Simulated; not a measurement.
System: SbBr, charge 0, multiplicity 3. SMILES: [Sb][Br]
Coordinates optimised at B3LYP-D3(BJ)/def2-TZVP:
```xyz
2

Sb     0.0000     0.0000    -1.0242
Br     0.0000     0.0000     1.4924
```
Charge 0, spin multiplicity 3.

Computed values are from the program. Cores are frozen in MP2, double hybrids, RPA and coupled cluster. Open shells: UHF or UKS. Spin-orbit coupling is left out. Frozen are the shells of the preceding noble gas and the d and f shells that filled before the atom's block. In def2 rows, elements after Kr have scalar-relativistic effective core potentials. CBS(X,Y): correlation extrapolated as X^-3; Hartree-Fock from the larger set.

```
Property                                                                                                            Result
-------------------------------------------------------------------  -----------------------------------------------------
atomisation energy De                                                 263.0 kJ/mol at CCSD(T)/CBS(def2-TZVPPD,def2-QZVPPD)
vertical ionisation energy (to the doublet)                                8.61 eV at CCSD(T)/CBS(def2-TZVPPD,def2-QZVPPD)
vertical electron affinity (to the doublet; negative means unbound)        1.39 eV at CCSD(T)/CBS(def2-TZVPPD,def2-QZVPPD)
total energy                                                         -2812.0956 Eh at CCSD(T)/CBS(def2-TZVPPD,def2-QZVPPD)
dipole moment                                                                                  2.13 D at CCSD(T)/def2-SVPD
zero-point energy                                                           1.5 kJ/mol at B3LYP-D3(BJ)/def2-TZVP, harmonic
highest harmonic wavenumber                                                             249 cm⁻¹ at B3LYP-D3(BJ)/def2-TZVP
T1 diagnostic                                                                                    0.017 at CCSD/def2-QZVPPD
```
